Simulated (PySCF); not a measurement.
The same groups moved round the core (furan fluoro+boryl). Gas-phase values, no solvent. One relaxed conformer stands for each flexible species; it need not be the lowest. Strings in code marks are SMILES. Quantity: electronic energy of isomers of C4H4BFO relative to `Bc1ccc(F)o1` (H–B–C–O torsion 180°). Level 1: PBE-D3(BJ)/def2-TZVP // B3LYP-D3(BJ)/def2-SVP (PySCF). Level 2: B3LYP-D3(BJ)/def2-TZVP // B3LYP-D3(BJ)/def2-SVP (PySCF). B3LYP has the VWN-RPA correlation part, as in Gaussian.

| case | level 1 (kcal/mol) | level 2 (kcal/mol) |
|---|---|---|
| `Bc1occc1F` (H–B–C–O torsion 180°) | 3.3 | 3.2 |
| `Bc1ccoc1F` (H–B–C–C torsion 180°) | 4.4 | 3.8 |
| `Bc1cc(F)co1` (H–B–C–O torsion 0°) | 5.7 | 5.6 |
| `Bc1coc(F)c1` (H–B–C–C torsion 0°) | 6.3 | withheld |
| `Bc1cocc1F` (H–B–C–C torsion 180°) | 8.8 | 8.0 |

### Question
Fit level 2 = a + b·x to the 4 complete rows by least squares, with x = level 1 in kcal/mol. Give a, b and the rms residual, and predict the withheld value.

### Answer
Means of the 4 rows: x̄ = 5.55, ȳ = 5.15 kcal/mol. Σ(x − x̄)² = 16.97 and Σ(x − x̄)(y − ȳ) = 15.27, so b = 0.900 and a = ȳ − b·x̄ = 0.16 kcal/mol. The rms residual is 0.23 kcal/mol. At x = 6.3 the line gives 5.8 kcal/mol. The run for `Bc1coc(F)c1` (H–B–C–C torsion 0°) gave 5.8 kcal/mol, so the line is off by 0.0 kcal/mol, within twice the rms residual.

Codes: PySCF.
